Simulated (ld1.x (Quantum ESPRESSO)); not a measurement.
## Transferability test, PAW potential for Ta (Z = 73)

ld1.x (Quantum ESPRESSO) 7.5 input, shortened:

```
&input
   title='Ta', zed=73., rel=1, dft='BP', iswitch=3,
   config='[Xe] 4f14 5d4 6s1 6p0'
 /
 &inputp
   pseudotype=3, lpaw=.true., tm=.true., lloc=-1, rcloc=1.80,
   nlcc=.true., new_core_ps=.true., rcore=0.90,
   which_augfun='PSQ', rmatch_augfun_nc=.true.
 /
6
6S  1  0   1.00   0.00  2.55  2.70  0.0
6S  1  0   0.00  -0.05  2.55  2.70  0.0
5P  2  1   6.00   0.00  2.20  2.85  0.0
6P  3  1   0.00   0.00  2.20  2.85  0.0
5D  3  2   4.00   0.00  1.65  1.95  0.0
5D  3  2   0.00   0.90  1.65  1.95  0.0
 &test
   configts(1)='5p6 5d4 6s1 6p0'
 /
```

Energies are relative to the spin-unpolarised reference configuration 5p6 5d4 6s1 6p0; without spin polarisation the order of configurations can differ from experiment.

```
valence configuration  charge  ΔE all-electron (eV)  error AE − PS (meV)
      5p6 5d3 6s2 6p0       0                -2.113                 -0.1
      5p6 5d3 6s1 6p0      +1                 6.532                 -3.3
      5p6 5d3 6s0 6p0      +2                21.694                  -12
      5p6 5d4 6s0 6p0      +1                 8.000                 -3.8
      5p6 5d2 6s2 6p1       0                 0.905                -2961
      5p6 5d1 6s0 6p0      +4                80.527                 -277
      5p6 5d3 6s1 6p1       0                 2.108                -3322
```

Levels in the configuration 5p6 5d3 6s1 6p0:

| level | all-electron (eV) | pseudo (eV) |
| --- | --- | --- |
| 5p | -46.766 | -46.808 |
| 5d | -10.655 | -10.668 |
| 6s | -11.824 | -11.825 |

These tests converged, but a pseudo level misses the all-electron one widely, so the file describes the atom poorly there or has found another state: 5p6 5d3 6s1 6p0: empty 6p by 4.6 eV; 5p6 5d3 6s0 6p0: empty 6p by 7.0 eV; 5p6 5d2 6s2 6p1: 5p by 3.4 eV (a node warning on the way); 5p6 5d3 6s1 6p1: 5p by 4.1 eV (a node warning on the way).

Note: ghost state, extra bound levels that the all-electron valence spectrum of the same l lacks: s at -75.5 eV. A true bound ghost makes a file unfit for plane-wave use.

The run behind this needed 3 s (wall time) on one thread (processor not recorded).
